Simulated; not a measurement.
Reading a saddle point

A first-order saddle point of CH₃BBrFO, singlet, PBE0-D4/def2-TZVP, with one imaginary mode of 768i cm⁻¹:

B1  (-0.230, -0.646, 0.436)
Br2  (1.930, -1.223, -0.547)
O3  (-0.195, 0.384, 1.297)
C4  (-0.366, 0.845, -0.086)
H5  (0.655, -0.268, -0.803)
F6  (-0.843, -1.807, 0.417)
H7  (0.423, 1.524, -0.404)
H8  (-1.373, 1.191, -0.309)
(Å)

Basis: def2-TZVPP and def2-QZVPP; cores frozen in the correlated methods. Filled d shells of the heavier atoms are correlated. The def2 sets are not built for correlating such inner shells, so the correlated values are less sure here. Extrapolation: Hartree–Fock as exp(−7.88 √X), correlation as X^−2.97.

(1) Which contacts change along the imaginary mode, and what lies on either side? (Judge from chemistry; the calculation decides.)

(2) Which side is lower, and how far does the saddle lie above each? (An estimate is asked for; the value comes from the calculation.)

No T1 diagnostic of these runs exceeds 0.012.

Results:

(1) Computed: The step is CH₃BBrFO ([CH3][O][B]([F])[Br]) → CH₂BFO ([F][B]1[CH2][O]1) + HBr, with the molecules in contact on both sides. Shortening one way: B1–C4, Br2–H5; lengthening the same way: B1–Br2, C4–H5.
```
  pair  one side (Å)  saddle (Å)  other side (Å)
 B1–C4          2.42        1.59            1.50
Br2–H5          4.46        1.61            1.42
B1–Br2          1.92        2.44            3.48
 C4–H5          1.09        1.67            4.27
```

(2) By the calculation: The side with B1–Br2, C4–H5 short is lower by 2.597 eV; the saddle lies 3.476 eV above it and 0.878 eV above the other (CCSD(T) at an estimated basis limit (MP2 extrapolated from triple and quadruple zeta, plus CCSD(T) − MP2 in triple zeta); electronic energies).

Labels in which every atom is bracketed show which atoms are joined, not bond orders.

For scale, one of the runs: CCSD(T)/def2-TZVPP, 214 basis functions, launched by `dft run in.yaml --threads 4 --pin off --events-out ev --progress --plain --max-ram 9574MiB`. Hardware: 4 CPU threads of an Intel Xeon, shared host. Wall time 2 min; peak host memory 3.5 GiB.
